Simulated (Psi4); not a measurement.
Cl₅Nb, charge +2, singlet, geometry from GFN2-xTB of the parent state (such geometries of metal compounds can be far from the true shape) (a state made from the parent by changing its charge) (core potentials on Nb); B3LYP/def2-SVP (Psi4 1.11).

Here is a job for Psi4.
```
memory 2 GB

molecule mol {
2 1
  Nb    0.000000    0.000000    0.000000
  Cl    1.857890   -0.395840   -1.218984
  Cl    0.992610   -0.983746    1.832318
  Cl   -0.992610    0.983746   -1.832318
  Cl   -1.652178   -1.536142    0.070291
  Cl   -0.205712    1.931982    1.148693
}

set basis def2-svp
set reference rks

energy('b3lyp')
print_variables()
```

Output, abridged:

```
   => Loading Basis Set <=

    Name: DEF2-SVP
    Role: ORBITAL
    Keyword: BASIS

    !!!  WARNING: ECP capability is in beta. Please check occupations closely.  !!!

         ---------------------------------------------------------
                                   SCF
               by Justin Turney, Rob Parrish, Andy Simmonett
                          and Daniel G. A. Smith
                              RKS Reference
         ---------------------------------------------------------

  ==> Geometry <==

    Molecular point group: c1
    Full point group: C1

    Geometry (in Angstrom), charge = 2, multiplicity = 1:

       Center              X                  Y                   Z               Mass
    ------------   -----------------  -----------------  -----------------  -----------------
         NB          -0.000000000000    -0.000000000000     0.000000000000    92.906373000000
         CL           1.857890000000    -0.395840000000    -1.218984000000    34.968852682000
         CL           0.992610000000    -0.983746000000     1.832318000000    34.968852682000
         CL          -0.992610000000     0.983746000000    -1.832318000000    34.968852682000
         CL          -1.652178000000    -1.536142000000     0.070291000000    34.968852682000
         CL          -0.205712000000     1.931982000000     1.148693000000    34.968852682000

  Running in c1 symmetry.

  Rotational constants: A =      0.03154  B =      0.02640  C =      0.02640 [cm^-1]
  Rotational constants: A =    945.63684  B =    791.36758  C =    791.36741 [MHz]
  Nuclear repulsion =  691.949560133569435

  Charge       = 2
  Multiplicity = 1
  Electrons    = 96
  Nalpha       = 48
  Nbeta        = 48

  ==> Algorithm <==

  SCF Algorithm Type is DF.
  DIIS enabled.
  MOM disabled.
  Fractional occupation disabled.
  Guess Type is SAD.
  Energy threshold   = 1.00e-06
  Density threshold  = 1.00e-06
  Integral threshold = 1.00e-12

  ==> Primary Basis <==

  Basis Set: DEF2-SVP
    Blend: DEF2-SVP
    Number of shells: 51
    Number of basis functions: 121
    Number of Cartesian functions: 131
    Spherical Harmonics?: true
    Max angular momentum: 3

  Core potential: DEF2-SVP
    Number of shells: 4
    Number of ECP primitives: 14
    Number of ECP core electrons: 28
    Max angular momentum: 3

  ==> DFT Potential <==

   => LibXC <=

    Version 7.1.2
[...]
   @DF-RKS iter   8: -2356.60924505902312   -3.37082e-03   2.57120e-04 ADIIS/DIIS
   @DF-RKS iter   9: -2356.60952381523111   -2.78756e-04   1.93033e-04 ADIIS/DIIS
   @DF-RKS iter  10: -2356.60968504375433   -1.61229e-04   1.50309e-04 ADIIS/DIIS
   @DF-RKS iter  11: -2356.60992962367891   -2.44580e-04   2.02567e-05 DIIS
   @DF-RKS iter  12: -2356.60993389439636   -4.27072e-06   4.40621e-06 DIIS
   @DF-RKS iter  13: -2356.60993413408141   -2.39685e-07   8.96115e-07 DIIS
  Energy and wave function converged.

  ==> Post-Iterations <==

   Electrons on quadrature grid:
      Ntotal   =   96.0000029633 ; deviation = 2.963e-06

    Orbital Energies [Eh]
    ---------------------

    Doubly Occupied:

[...]
    Virtual:

[...]
     121A     35.461184

    Final Occupation by Irrep:
              A
    DOCC [    48 ]
    NA   [    48 ]
    NB   [    48 ]

  @DF-RKS Final Energy: -2356.60993413408141

   => Energetics <=

    Nuclear Repulsion Energy =            691.9495601335694346
    One-Electron Energy =               -4612.2512642152605622
    Two-Electron Energy =                1682.4660878908325685
    DFT Exchange-Correlation Energy =    -118.7743179432227407
    Empirical Dispersion Energy =           0.0000000000000000
    VV10 Nonlocal Energy =                  0.0000000000000000
    Total Energy =                      -2356.6099341340814135

Computation Completed

Properties will be evaluated at   0.000000,   0.000000,   0.000000 [a0]

Properties computed using the SCF density matrix

 Multipole Moments:

 ------------------------------------------------------------------------------------
     Multipole            Electronic (a.u.)      Nuclear  (a.u.)        Total (a.u.)
 ------------------------------------------------------------------------------------

 L = 1.  Multiply by 2.5417464519 to convert [e a0] to [Debye]
 Dipole X            :          0.1240668            0.0000000            0.1240668
 Dipole Y            :         -0.0267740            0.0000000           -0.0267740
 Dipole Z            :         -0.0813408            0.0000000           -0.0813408
 Magnitude           :                                                    0.1507506

 ------------------------------------------------------------------------------------

  Variable Map:
  ----------------------------------------------------------------------------
[...]
  Array Variable Map:
  ----------------------------------------------------------------------------
[...]
[...]
```
